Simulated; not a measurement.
Relaxed structures of C$_{2}$H$_{5}$NSi, closed shell (PBE0-D4/def2-TZVP; forces vanish, vibrations not checked; lower isomers may exist, and structures with a doubtful reference or unclear bonds are left out; Å). Basis: def2-TZVPP; cores frozen in the correlated methods.

Q: Rank them by CCSD(T) energy, lowest first, and give each one's height above the lowest. Links in brackets join atoms within 1.22 times the sum of their covalent radii (1.1 for two metals). (Judge from chemistry; the value comes from the calculation.)
A.
C₂H₅NSi (C=[Si]1CN1)
```
9
angstrom
C -0.6985 1.5630 -1.1304
Si -0.1997 0.2339 -0.2198
C 0.7592 -1.2294 0.2903
N -0.2777 -0.6201 1.2055
H -0.3609 1.6739 -2.1521
H -1.3974 2.2933 -0.7450
H 0.5435 -2.2458 -0.0323
H 1.8013 -1.0920 0.5803
H -0.1699 -0.5768 2.2035
```
B.
C₂H₅NSi (C=C1N[SiH2]1)
```
9
angstrom
C -0.6163 1.2920 -0.8499
Si 0.8301 -1.2449 0.1490
C -0.1851 0.2066 -0.2223
N -0.3690 -0.3888 1.0309
H -0.2875 1.5070 -1.8573
H -1.3093 1.9842 -0.3814
H 0.5113 -2.6323 -0.2536
H 2.2640 -1.0791 0.4822
H -0.5890 0.0867 1.8917
```
C.
C₂H₅NSi ([CH2][N]1[CH2][SiH]1)
```
9
angstrom
C -0.4440 1.0839 -0.7937
Si -0.7512 -0.9336 1.5129
C 0.5740 -0.9760 0.1004
N -0.3880 0.1082 0.0032
H 0.2469 1.1649 -1.6324
H -1.1912 1.8587 -0.6395
H 0.4141 -1.7472 -0.6516
H 1.6031 -0.6250 0.1364
H -0.0193 0.0841 2.3767
```

A: The calculation gives: B (0.0 kJ/mol), C (58.3 kJ/mol), A (72.4 kJ/mol). Heights count from the lowest.

The T1 diagnostic stays at or below 0.018. The restricted Hartree–Fock reference is unstable towards an unrestricted one at one or more of these structures.

For scale, one of the runs: CCSD(T)/def2-TZVPP, 205 basis functions, launched by `dft run in.yaml --threads 2 --pin off --events-out ev --progress --plain --max-ram 4352MiB`. The run took 57 s on 2 CPU threads of an Arm Neoverse V2 (shared host), with 2.6 GiB of host memory at its peak.
